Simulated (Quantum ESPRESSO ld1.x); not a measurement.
Values are calculated unless marked as measured or tabulated.
ld1.x (Quantum ESPRESSO 7.5) input

```
 &input
    zed=19.0,
    iswitch=1,
    rel=0,
    dft='BLYP',
    config='[He] 2s2 2p1 3s0 3p0',
    verbosity='high',
    prefix='ld1',
    max_out_wfc=37,
    file_charge='ld1.rho',
 /
```

Command: `OMP_NUM_THREADS=1 ld1.x < ld1.in > ld1.out`

Output:

```
     Program LD1 v.7.5 starts

     --------------------------- All-electron run ----------------------------

     atomic number is 19.00
     dft =BLYP   lsd =0 sic =0 latt =0  beta=0.20 tr2=1.0E-14
     Exchange-correlation= BLYP
                           (   1   3   1   3   0   0   0)
     mesh =1819 r(mesh) =  99.44065 a.u. xmin = -7.00 dx = 0.00800
     1 Ry =  13.60569312 eV

     n l     nl                  e(Ry)          e(Ha)          e(eV)
     1 0     1S 1( 2.00)    -307.003423791    -153.501711895  -4176.9943718
     2 0     2S 1( 2.00)     -63.443001978     -31.721500989   -863.1860157
     2 1     2P 1( 1.00)     -60.142684320     -30.071342160   -818.2829064
     3 0     3S 1( 0.00)     -26.164905103     -13.082452551   -355.9916694
     3 1     3P 1( 0.00)     -25.088454104     -12.544227052   -341.3458075

     final scf error:  2.9E-15 reached in  14 iterations

     Etot =    -907.568421 Ry,    -453.784211 Ha,  -12348.097428 eV

     Ekin =     907.220924 Ry,     453.610462 Ha,   12343.369480 eV
     Encl =   -1896.433357 Ry,    -948.216678 Ha,  -25802.290281 eV
     Eh   =     116.022463 Ry,      58.011231 Ha,    1578.566025 eV
     Exc  =     -34.378451 Ry,     -17.189225 Ha,    -467.742652 eV

     normalization and overlap integrals

     s(1S/1S) =  1.000000  <r> =   0.0811  <r2> =    0.0088  r(max) =   0.0535
     s(1S/2S) = -0.000000
     s(1S/3S) =  0.000000
     s(2S/2S) =  1.000000  <r> =   0.3492  <r2> =    0.1427  r(max) =   0.2987
     s(2S/3S) =  0.000000
     s(2P/2P) =  1.000000  <r> =   0.3016  <r2> =    0.1100  r(max) =   0.2387
     s(2P/3P) =  0.000000
     s(3S/3S) =  1.000000  <r> =   0.8397  <r2> =    0.7979  r(max) =   0.8054
     s(3P/3P) =  1.000000  <r> =   0.8068  <r2> =    0.7469  r(max) =   0.7676

     ------------------------ End of All-electron run ------------------------
```

Run on one thread of a shared host, so times are rough (Intel(R) Xeon(R) Processor @ 2.60GHz): 0.23 s of CPU time, 1 s wall, 14 iterations on 1819 mesh points.
